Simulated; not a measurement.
Reactions of CH$_{9}$NOSi$_{2}$, SMILES `C[SiH2]O[SiH2]N`.

Isolated molecules relaxed with PBE0-D4/def2-TZVP; ΔE leaves out vibrations. CBS: MP2 limit from def2 TZ/QZ plus the TZ coupled-cluster correction, frozen cores. This one scheme is used for every species. Elements past krypton have def2 core potentials. For Ge, Sn, V outer-core shells are correlated without core-valence functions, which leaves a few kJ/mol of doubt a bond. Scalar relativity is left out up to krypton. Each species was taken in one conformer, which may not be the lowest.

Question: Order these by ΔE at CCSD(T)/CBS, lowest first. (An estimate is asked.)
A. `C[SiH2]O[SiH2]N` + `C[S][Ge][OH]` → `C[O][Ge][S]C` + `N[SiH2]O[SiH3]`
B. `C[SiH2]O[SiH2]N` + CH₃OH → `CO[SiH2]N` + `C[SiH2]O`
C. `C[SiH2]O[SiH2]N` + `[O]=[V]([OH])([OH])[F]` → `C[O][V](=[O])([OH])[F]` + `N[SiH2]O[SiH3]`
D. `C[SiH2]O[SiH2]N` + `[OH][SnH3]` → `N[SiH2][O][SnH3]` + `C[SiH2]O`
E. `C[SiH2]O[SiH2]N` + `O=CO` → `N[SiH2]OC=O` + `C[SiH2]O`
F. `C[SiH2]O[SiH2]N` + `[SiH3]S` → `N[SiH2]S[SiH3]` + `C[SiH2]O`

Answer: D (-2.3 kJ/mol), B (+19.6 kJ/mol), E (+29.0 kJ/mol), F (+55.8 kJ/mol), C (+88.7 kJ/mol), A (+108.7 kJ/mol).

Largest T1 diagnostic: 0.032, for `[O]=[V]([OH])([OH])[F]`, so its coupled-cluster energy is less sure.

Wall times of runs on species here: PBE0-D4/def2-TZVP vibrational analysis (9 runs), 21 s to 2.6 min each. They ran on 2 to 4 threads of various AMD EPYC, Arm Neoverse and Intel Xeon processors (where recorded), plus one NVIDIA H100 GPU for one of the runs. Some shared hosts and GPUs; development build.
